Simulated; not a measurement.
Re1.5+, 73.5 electrons, occupied as [Xe] 4f14 5d(up 4.5, down 1) (fractional occupations, a model configuration).

All-electron calculation, scalar-relativistic Kohn-Sham, PBE, spin-polarised, spherical densities, finite nucleus; Fermi nuclear charge, rms radius 5.3698 fm. Program: a radial shooting solver on a logarithmic mesh with Libxc functionals.

Energy parts (eV):
part                       energy
total                  -454128.44
kinetic                 501647.95
electron-nucleus      -1123216.15
Hartree                 176425.06
exchange-correlation     -8985.30

Orbitals (lengths in bohr, moments of r in powers of bohr; r(90%) holds 90 % of the orbital's charge):
orbital  occ.  eigenvalue (eV)       <r^4>   <1/r>      <r^2>  r(90%)
1s down     1        -71646.97   5.459e-07   88.72  0.0004480  0.0329
1s up       1        -71646.97   5.459e-07   88.72  0.0004480  0.0329
2s up       1        -12431.62  0.00008169   20.76   0.006877   0.118
2s down     1        -12431.45  0.00008169   20.76   0.006877   0.118
2p up       3        -10852.94  0.00006453   18.75   0.005708   0.111
2p down     3        -10852.81  0.00006453   18.75   0.005708   0.111
3s up       1        -2886.170    0.002992   7.691    0.04457   0.289
3s down     1        -2886.123    0.002992   7.691    0.04457   0.289
3p up       3        -2420.440    0.003231   7.086    0.04540   0.296
3p down     3        -2420.385    0.003231   7.086    0.04539   0.296
3d up       5        -1891.729    0.002494   6.690    0.03764   0.278
3d down     5        -1891.618    0.002494   6.690    0.03764   0.278
4s up       1        -610.5679     0.06959   3.274     0.2191   0.632
4s down     1        -610.4193     0.06958   3.273     0.2191   0.632
4p up       3        -457.7449     0.09281   2.971     0.2497   0.681
4p down     3        -457.6088     0.09275   2.971     0.2497   0.680
4d up       5        -265.7975      0.1350   2.648     0.2896   0.749
4d down     5        -265.6373      0.1346   2.648     0.2893   0.748
5s up       1         -96.3489       2.176   1.287      1.216    1.49
5s down     1         -94.8969       2.123   1.296      1.202    1.48
5p up       3         -58.5060       4.299   1.082      1.672    1.77
5p down     3         -56.5746       4.193   1.092      1.649    1.76
4f up       7         -52.8501      0.4136   2.160     0.4229   0.959
4f down     7         -52.5295      0.3963   2.166     0.4169   0.952
5d up     4.5         -17.0251       28.79  0.7098      3.960    2.85
5d down     1         -14.6871       33.49  0.7027      4.175    2.95

The highest occupied level is 5d down at -14.687 eV. Summed over all electrons, <r^2> = 45.87 bohr^2, which gives a Langevin (diamagnetic) susceptibility term of -36.3 x 10^-6 cm^3/mol. Spin moment in Bohr magnetons: 3.5.

Cost: the calculation behind this needed 0.37 s on one thread of Arm Neoverse N1. The host was shared, so the time is rough.
